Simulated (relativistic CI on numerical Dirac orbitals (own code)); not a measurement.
# Lv⁴⁵⁺: sensitivity of the levels to the model

Base calculation: Dirac-Coulomb-Breit CI, orbitals from a KLI potential per configuration, model QED (radiative potential, 1s self-energy scaled to tabulated hydrogen-like ionisation energies up to Z = 110 and extrapolated), unscaled Slater integrals.

CI space (outside the closed core [Kr] 4d10 4f14): 5s2 5p6 5d3, 5s2 5p6 5d2 5f, 5s2 5p5 5d4, 5s2 5p6 5d2 5g, 5s2 5p6 5d2 6s, 5s2 5p5 5d3 5f, 5s 5p6 5d4, 5s2 5p6 5d 5f 6s, 5s2 5p5 5d3 5g, 5s2 5p6 5d2 6p, 5s 5p6 5d3 5f, 5s2 5p6 5d 5f 5g, 5s2 5p6 5d2 6d, 5s 5p6 5d3 5g, 5s2 5p6 5d2 7s, 5s2 5p6 5d2 6g, 5s 5p6 5d3 6s, 5s2 5p6 5d2 8s, 5s2 5p6 5d 5f2, 5s2 5p6 5f3, 5s2 5p6 5f2 5g, 5s2 5p6 5f2 6s, 5s2 5p5 5d 5f3, 5s2 5p6 5d 6s2, 5s2 5p6 5f 6s2, 5s2 5p6 5g 6s2, 5s2 5p5 5d 5f 6s2, 5s 5p6 5d2 6s2, 5s 5p6 5d 5f 6s2, 5s 5p6 5d 5g 6s2, 5s 5p5 5d2 5f 6s2. Double excitations out of closed p, d and f shells are left out; levels of such configurations are missing from the list, as are those of other unlisted configurations, and high levels can miss mixing partners. These lack a partner that the ground configuration has and come out too high: 5s2 5p5 5d3 5g, 5s2 5p6 5d2 6p, 5s 5p6 5d3 5f, 5s2 5p6 5d2 6d, 5s 5p6 5d3 5g.

Variants: (1) P86 correlation estimate; (2) configuration mixing switched off; (3) Breit term removed. Shifts of the energy above 5s2 5p6 5d3 2D_3/2, in cm⁻¹, for the lowest level and the first level of each name with at least 55 % of one term (blank where a level changes its place among those of its configuration and J or its character, or is not in the variant):

```json
{"Level": "5s2 5p6 5d3 2D_3/2", "Base": "0", "Δ(1)": "0", "Δ(2)": "0", "Δ(3)": "0"}
{"Level": "5s2 5p6 5d3 4F_5/2", "Base": "378881", "Δ(1)": "0", "Δ(2)": "+5", "Δ(3)": "+5833"}
{"Level": "5s2 5p6 5d3 4P_1/2", "Base": "410599", "Δ(1)": "+2", "Δ(2)": "+1362", "Δ(3)": "+5804"}
{"Level": "5s2 5p6 5d3 4F_7/2", "Base": "783928", "Δ(1)": "+1", "Δ(2)": "+232", "Δ(3)": "+11727"}
{"Level": "5s2 5p6 5d3 2P_1/2", "Base": "820993", "Δ(1)": "+3", "Δ(2)": "+936", "Δ(3)": "+11527"}
{"Level": "5s2 5p6 5d3 2H_11/2", "Base": "827262", "Δ(1)": "+6", "Δ(2)": "+2688", "Δ(3)": "+12549"}
{"Level": "5s2 5p6 5d3 2F_7/2", "Base": "850905", "Δ(1)": "+6", "Δ(2)": "+2969", "Δ(3)": "+11998"}
```

At this charge energies of transitions that change n are usually good to better than 1 %, and those within a shell (Δn = 0) to a few per cent.

Ionisation energy from the two ground configurations alone: base 1793.29 eV; P86 correlation estimate 1795.26 eV; Breit term removed 1795.14 eV.

LS names give the leading component of a level, which can be under half, so a name can repeat, a term be missing and a line seem to break the LS rules.

Time and hardware: 4 timed runs behind this took 15 to 17 s of wall time each, on one thread of Intel Xeon Platinum 8259CL (Skylake/Cascade Lake). The hosts were shared with other jobs.
